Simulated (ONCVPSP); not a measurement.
# americium (Am): excitation energies, all-electron against ONCV

ONCVPSP 4.0.1 input, shortened (lines: element, Z, core and valence counts, functional; n l f; lmax; l rc ep ncon nbas qcut; lloc lpopt rc5 dvloc0; l nproj debl; icmod fcfact rcfact), LDA (Perdew-Wang 92), scalar-relativistic:

```
  Am 95.00   13    3  -001012      upf
    1    0    2.00
    2    0    2.00
    2    1    6.00
    3    0    2.00
    3    1    6.00
    3    2   10.00
    4    0    2.00
    4    1    6.00
    4    2   10.00
    4    3   14.00
    5    0    2.00
    5    1    6.00
    5    2   10.00
    5    3    7.00
    6    0    2.00
    6    1    6.00
    3
    0    2.45    0.00    3    6    5.10
    1    2.10    0.00    5   10    7.00
    2    1.85    0.05    4    8    5.20
    3    1.20    0.00    4    7    9.10
    4    5    0.85   -1.00
    0    2    2.00
    1    3    3.70
    2    2    0.90
    3    2    1.90
    1    0.45    0.00
```

In the s channel the program set the typed energies aside and used -2.383, 0.050 Ha.

Energies are relative to the spin-unpolarised reference configuration 5f7 6s2 6p6; without spin polarisation the order of configurations can differ from experiment. Not all tests gave a result: 1 of 4 tests not solved or not reliable.

```tsv
valence configuration	charge	ΔE all-electron (eV)	error AE − PS (meV)
5f7 6s2 6p6 7s2	0	-18.774	+27
5f7 6s2 6p6 7s1	+1	-12.133	+16
5f6 6s2 6p6	+3	22.937	+17
```

Levels in the configuration 5f6 6s2 6p6:

| level | all-electron (eV) | pseudo (eV) |
| --- | --- | --- |
| 5f | -29.800 | -29.860 |
| 6s | -78.096 | -78.385 |
| 6p | -48.977 | -48.948 |

Note: ghosts flagged at negative energy: s at -549.5 eV, p at -264.8 eV, d at -75.9 eV (a further GHOST(-) flag falls on a real empty level of the atom); GHOST(+) flagged for s at 34.9 eV. A true bound ghost makes a file unfit for plane-wave use.

The ONCVPSP run behind this needed 7.8 s (wall time) on one thread (processor not recorded).
